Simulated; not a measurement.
```yaml
crystal:
  periodic: [false, false, false]
  atoms:
    - {symbol: B, position_ang: [1.224972, 2.050363, -0.012891]}
    - {symbol: Cl, position_ang: [2.065184, 2.632816, 1.430106]}
    - {symbol: Cl, position_ang: [1.331894, 3.052697, -1.465938]}
    - {symbol: C, position_ang: [0.428871, 0.718161, -0.004465]}
    - {symbol: C, position_ang: [0.348631, -0.077937, 1.166280]}
    - {symbol: h, position_ang: [-0.368746, -1.279964, 1.175645]}
    - {symbol: C, position_ang: [-1.023836, -1.713984, 0.010734]}
    - {symbol: C, position_ang: [-0.958831, -0.942117, -1.161668]}
    - {symbol: C, position_ang: [-0.240554, 0.259395, -1.167331]}
    - {symbol: H, position_ang: [0.861829, 0.261807, 2.078873]}
    - {symbol: H, position_ang: [-0.419458, -1.884158, 2.094282]}
    - {symbol: H, position_ang: [-1.588388, -2.659329, 0.016618]}
    - {symbol: H, position_ang: [-1.471853, -1.281619, -2.074391]}
    - {symbol: H, position_ang: [-0.189714, 0.863858, -2.085843]}
basis:
  gaussian: {orbitals: cc-pVDZ}
magnetization: {spin_polarized: true, initial_magnetization: 0}
hamiltonian: {xc: {name: revPBE0}}
scf: {omitted_lower_state_checks: [starts]}
```

```sh
$ dft run in.yaml --threads 2 --pin off --events-out ev --progress --plain --max-ram 32768MiB --backend cpu
```

Output, abridged:

```
Error: YAML parse error: error: line 9 column 16: `h` is not an element symbol (H … Og, case-exact)
  --> <input>:9:16
   |
 7 |     - {symbol: C, position_ang: [0.428871, 0.718161, -0.004465]}
 8 |     - {symbol: C, position_ang: [0.348631, -0.077937, 1.166280]}
 9 |     - {symbol: h, position_ang: [-0.368746, -1.279964, 1.175645]}
   |                ^ `h` is not an element symbol (H … Og, case-exact)
10 |     - {symbol: C, position_ang: [-1.023836, -1.713984, 0.010734]}
11 |     - {symbol: C, position_ang: [-0.958831, -0.942117, -1.161668]}
   |
```

Question: Something in this input is off. What?

Answer: An element symbol is wrong. The input was rejected before any iteration.

Timing: the run behind this (14 atoms in its input) lasted 0.05 s of wall time on 2 threads of AMD EPYC 7R13. The host was shared with other jobs. The program was a development build.
